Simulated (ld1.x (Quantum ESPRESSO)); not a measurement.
**Scattering properties, TM potential for Cd**

* Element: cadmium (Cd)
* Generator: ld1.x (Quantum ESPRESSO) 7.5
* Type: norm-conserving Troullier–Martins (Kleinman–Bylander form)
* Functional: PBE
* Relativity: fully relativistic
* Frozen core: [Kr]
* Valence charge: 12
* Reference configuration: 4d10 5s2 5p0
* Partial waves: 5p (bound, empty): rc 2.40 bohr; 4d (bound): rc 1.90 bohr; 5s (bound): rc 2.25 bohr
* Local potential: the s channel
* Core correction: Bessel-smoothed model core, default radius (core density twice the valence density)

Open shells are filled in proportion to 2j + 1 (rel_dist='average').

The phase is arctan(r·u′/u) with u = r·R(r), unwrapped; energies in Ry, scanned from -3 to 5 Ry. A pole is an energy at which the radial function vanishes at the test radius. The pseudo phase is shifted by a multiple of π to meet the all-electron one at the reference energy, and phase errors are pseudo minus all-electron; the curves can meet again beyond the range given. Levels narrower than the energy grid can be missing from the lists of poles.

```tsv
channel	radius (bohr)	reference energy (Ry)	poles, all-electron	poles, pseudo	unbroken range about the reference energy with phases within 0.05 rad	phase error 1 Ry above the reference energy (rad)
s	2.61	-0.42	1.49	1.41	below 3.0	-0.005
p1/2	2.61	-0.10	2.60	2.46	below 4.3	-0.009
p3/2	2.61	-0.08	2.80	2.57	below 3.9	-0.016
d3/2	2.61	-0.89	-0.74	-0.73	below 0.7	+0.018
d5/2	2.61	-0.84	-0.68	-0.67	below 0.8	+0.018
```

Phases in the d3/2 channel:

| E (Ry) | all-electron | pseudo |
| --- | --- | --- |
| -3.00 | 1.349 | 1.351 |
| -2.76 | 1.339 | 1.341 |
| -2.52 | 1.326 | 1.328 |
| -2.28 | 1.311 | 1.313 |
| -2.04 | 1.290 | 1.294 |
| -1.80 | 1.262 | 1.266 |
| -1.56 | 1.216 | 1.221 |
| -1.32 | 1.117 | 1.125 |
| -1.08 | 0.652 | 0.667 |
| -0.84 | -1.393 | -1.393 |
| -0.60 | -1.675 | -1.670 |
| -0.36 | -1.764 | -1.755 |
| -0.12 | -1.819 | -1.806 |
| 0.12 | -1.867 | -1.848 |
| 0.36 | -1.917 | -1.890 |
| 0.60 | -1.975 | -1.937 |
| 0.84 | -2.050 | -1.992 |
| 1.08 | -2.155 | -2.063 |
| 1.32 | -2.314 | -2.159 |
| 1.56 | -2.568 | -2.296 |
| 1.80 | -2.974 | -2.504 |
| 2.04 | -3.478 | -2.818 |
| 2.28 | -3.889 | -3.236 |
| 2.52 | -4.148 | -3.650 |
| 2.76 | -4.308 | -3.956 |
| 3.00 | -4.412 | -4.156 |
| 3.24 | -4.485 | -4.289 |
| 3.48 | -4.539 | -4.380 |
| 3.72 | -4.580 | -4.447 |
| 3.96 | -4.614 | -4.497 |
| 4.20 | -4.642 | -4.537 |
| 4.44 | -4.666 | -4.569 |
| 4.68 | -4.687 | -4.595 |
| 4.92 | -4.706 | -4.617 |

The run behind this took 3 s of wall time on one thread (processor not recorded).
